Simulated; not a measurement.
Values are calculated unless marked as measured or tabulated.
Exchange energies: the exact (Fock) value of the Kohn-Sham orbitals and density-functional approximations, as 100 (|E| - |E exact|)/|E exact|, negative where the magnitude is too small. Species: Be3+ 1s1; He [He]; Sc3+ [Ar]; Li+ [He]; Gd3+ [Xe] 4f7. Level of theory: non-relativistic Kohn-Sham, exchange-only B88, spin-polarised, spherical densities, point nucleus (a radial shooting solver on a logarithmic mesh with Libxc functionals). Every spin shell is full or empty, so the densities are truly spherical. Functionals are evaluated on that one density, not self-consistently.

functional           Be3+        He      Sc3+       Li+      Gd3+
exact (hartree)  -1.24519  -1.01216  -37.2988  -1.64007  -235.744
LDA                -14.18    -13.60     -7.35    -13.89     -4.21
B88                 -0.78     +0.38     -0.02     -0.18     +0.15
PBEsol              -6.26     -5.29     -3.28     -5.76     -1.92
RPBE                -0.31     +1.01     -0.09     +0.37     -0.13
PW91                -1.70     -0.43     -0.13     -1.04     +0.13
PW86                -0.25     +1.20     +0.34     +0.51     -0.19
WC                  -3.96     -2.88     -1.46     -3.40     -0.63
SOGGA               -6.48     -5.50     -3.32     -5.98     -1.93
APBE                -0.45     +0.90     +0.50     +0.25     +0.38
TPSS                +0.05     +0.70     +0.13     +0.36     -0.27
revTPSS             +0.04     +0.62     -0.58     +0.32     -0.82
r2SCAN              +0.05     +0.72     0.00     +0.38     -0.07
Tao-Mo              +0.07     +0.96     -0.28     +0.52     -0.73
MVS                 +0.06     +0.78     -0.18     +0.42     +0.13

Run times: 5 timed runs behind this took 0.09 to 0.37 s of wall time each (median 0.11 s), on one thread (processor not recorded).
